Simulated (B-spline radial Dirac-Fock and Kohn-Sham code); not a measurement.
Es²⁺: input and output of one calculation

ΔSCF core binding energies without Breit or QED terms, calculated with an atomic code on a B-spline grid. Keys: rel is the Hamiltonian (dirac, or spin-free x2c and nr, where L3 and M5 stand for the whole 2p and 3d shells), method is hf or an exchange,correlation pair (spin-unpolarised, also for the hole states), nuc the nuclear model, radius_factor scales its radius, rmax is the box in bohr, h the logarithmic mesh step, order the B-spline order, points the quadrature points per cell, c_factor scales the speed of light, and damp, ndamp, maxit and tol steer the iteration. The run stops when the commutator error falls below 10·tol·max(1, Z/10), or the numerical noise floor, and the energy has settled to about 1e-8 Ha; the virial ratio is −V/T.

Input (task.json):

```json
{"items": [{"Z": 99, "q": 2, "cfg": [[1, 0, 2], [2, 0, 2], [2, 1, 6], [3, 0, 2], [3, 1, 6], [3, 2, 10], [4, 0, 2], [4, 1, 6], [4, 2, 10], [4, 3, 14], [5, 0, 2], [5, 1, 6], [5, 2, 10], [5, 3, 11], [6, 0, 2], [6, 1, 6]], "A": 252, "rrms": 5.8505, "do": "settings", "holes": ["K", "L3", "M5"],
  "settings": [{"rel": "dirac", "method": "hf", "nuc": "fermi", "radius_factor": 1.0, "rmax": 25.0, "h": 0.3, "order": 7, "points": 10, "c_factor": 1.0, "maxit": 60, "damp": 0.5, "ndamp": 3, "tol": 0.0001}]}]}
```

Command: `python xray2_run.py task.json out`

Ground-state iterations:

```
iter   energy (Ha)        error
   1   -33937.43418617  4.89e+00
   2   -33945.24516170  6.57e-01
   3   -33951.77615542  1.67e-01
   4   -33952.10632261  5.48e-02
   5   -33952.14929661  2.84e-02
   6   -33952.15338387  1.69e-03
   7   -33952.15349009  4.27e-04
   8   -33952.15349729  3.59e-04
   9   -33952.15349957  4.80e-05
  10   -33952.15349964  9.45e-06
```

The ground state converged in 10 iterations, with total energy -33952.15350 Ha, virial ratio 1.78306 and highest orbital energy -25.02 eV. ΔSCF binding energies: K (1s) 139368.5 eV, L3 (2p3/2) 20477.3 eV, M5 (3d5/2) 4398.1 eV.
